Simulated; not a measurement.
Question: Calculated with a radial shooting solver on a logarithmic mesh with Libxc functionals: scalar-relativistic Kohn-Sham, LB94 model potential, spin-polarised, spherical densities, finite nucleus; open shells are filled with parallel spins first (spin-orbit coupling, left out, can overturn this in heavy ions); Fermi nuclear charge, rms radius of each element as measured or else 0.836 A^(1/3) + 0.57 fm. Response by self-consistent Sternheimer equations with the Hartree and adiabatic LDA kernel, the relativistic mass of each level held fixed and spin-orbit coupling left out. For heavy and open-shell atoms this level of theory can miss by tens of per cent. Rank Pa+, Gd, Pr, In, Pm, Kr3+, Os, Ni (NIST ground configurations) by static dipole polarisability, largest first.

Answer: Pr 157.3, Pm 143.3, Gd 111.5, Pa+ 71.34, In 50.82, Os 42.37, Ni 34.96, Kr3+ 5.375 bohr^3.

Cost: 8 timed runs behind this needed 1.7 to 5 s of wall time each (median 4.2 s), on one thread (processor not recorded).
